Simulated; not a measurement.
Program: an electronic-structure code. Geometries: PBE0-D4/def2-TZVP. ΔE: electronic, gas phase. CCSD(T)/CBS is the MP2 limit (def2-TZVPP, def2-QZVPP) plus CCSD(T) − MP2 in def2-TZVPP, frozen cores. This one scheme is used for every species. DFT in def2-TZVPP. B3LYP here is the variant with VWN-RPA as its local correlation; programs differ in this. For Br outer-core shells are correlated without core-valence functions, which leaves a few kJ/mol of doubt a bond. Scalar relativity is left out up to krypton. Each species was taken in one conformer, which may not be the lowest.

`N[SiH2]CCl` + HBr → `ClC[SiH2]Br` + NH₃  (ligand exchange at the Si–N bond)

```json
{"level": "PBE-D4", "ΔE (kJ/mol)": "-45.4", "difference from CCSD(T)/CBS": "-0.9"}
{"level": "r2SCAN-D4", "ΔE (kJ/mol)": "-42.7", "difference from CCSD(T)/CBS": "1.8"}
{"level": "PBE0-D4", "ΔE (kJ/mol)": "-45.6", "difference from CCSD(T)/CBS": "-1.1"}
{"level": "B3LYP-D4", "ΔE (kJ/mol)": "-39.8", "difference from CCSD(T)/CBS": "4.7"}
{"level": "ωB97X-V", "ΔE (kJ/mol)": "-41.0", "difference from CCSD(T)/CBS": "3.5"}
{"level": "ωB97M-V", "ΔE (kJ/mol)": "-41.1", "difference from CCSD(T)/CBS": "3.4"}
{"level": "B2PLYP", "ΔE (kJ/mol)": "-39.7", "difference from CCSD(T)/CBS": "4.8"}
{"level": "PBE", "ΔE (kJ/mol)": "-44.6", "difference from CCSD(T)/CBS": "-0.1"}
{"level": "r2SCAN", "ΔE (kJ/mol)": "-42.8", "difference from CCSD(T)/CBS": "1.7"}
{"level": "PBE0", "ΔE (kJ/mol)": "-44.8", "difference from CCSD(T)/CBS": "-0.3"}
{"level": "B3LYP", "ΔE (kJ/mol)": "-38.1", "difference from CCSD(T)/CBS": "6.4"}
{"level": "HF/def2-TZVPP", "ΔE (kJ/mol)": "-38.8", "difference from CCSD(T)/CBS": "5.7"}
{"level": "MP2/def2-TZVPP", "ΔE (kJ/mol)": "-44.0", "difference from CCSD(T)/CBS": "0.5"}
{"level": "SCS-MP2/def2-TZVPP", "ΔE (kJ/mol)": "-41.1", "difference from CCSD(T)/CBS": "3.4"}
{"level": "CCSD/def2-TZVPP", "ΔE (kJ/mol)": "-38.7", "difference from CCSD(T)/CBS": "5.8"}
{"level": "CCSD(T)/def2-TZVPP", "ΔE (kJ/mol)": "-39.5", "difference from CCSD(T)/CBS": "5.0"}
{"level": "HF/def2-QZVPP", "ΔE (kJ/mol)": "-38.0", "difference from CCSD(T)/CBS": "6.5"}
{"level": "MP2/def2-QZVPP", "ΔE (kJ/mol)": "-46.6", "difference from CCSD(T)/CBS": "-2.1"}
{"level": "SCS-MP2/def2-QZVPP", "ΔE (kJ/mol)": "-43.2", "difference from CCSD(T)/CBS": "1.3"}
{"level": "HF/CBS(def2)", "ΔE (kJ/mol)": "-37.9", "difference from CCSD(T)/CBS": "6.6"}
{"level": "MP2/CBS(def2)", "ΔE (kJ/mol)": "-49.0", "difference from CCSD(T)/CBS": "-4.5"}
{"level": "CCSD/CBS(def2)", "ΔE (kJ/mol)": "-43.7", "difference from CCSD(T)/CBS": "0.8"}
{"level": "CCSD(T)/CBS", "ΔE (kJ/mol)": "-44.5", "difference from CCSD(T)/CBS": "0"}
```

Largest T1 diagnostic among the species: 0.010.

CCSD(T)/CBS has its own doubt, a few kJ/mol and more with outer-core shells, so smaller differences from it don't rank the levels.

Wall times of runs on species here (2 to 10 atoms): B97M-V/def2-TZVPP single point (3 runs), 1.2 to 6 s each on 2 threads; PBE-D4/def2-TZVPP single point (4 runs), 0.55 to 2.1 s each on 2 to 4 threads; r2SCAN-D4/def2-TZVPP single point (4 runs), 1.1 to 4.4 s each on 2 to 4 threads; PBE0-D4/def2-TZVP vibrational analysis (3 runs), 3.5 to 98 s each on 2 threads; PBE0-D4/def2-TZVP relaxation (4 runs), 2.4 to 23 s each on 2 to 4 threads; CCSD(T)/def2-TZVPP single point (4 runs), 0.89 to 99 s each on 2 to 4 threads. They ran on various AMD EPYC, Arm Neoverse and Intel Xeon processors. The hosts were shared, and the program was a development build.
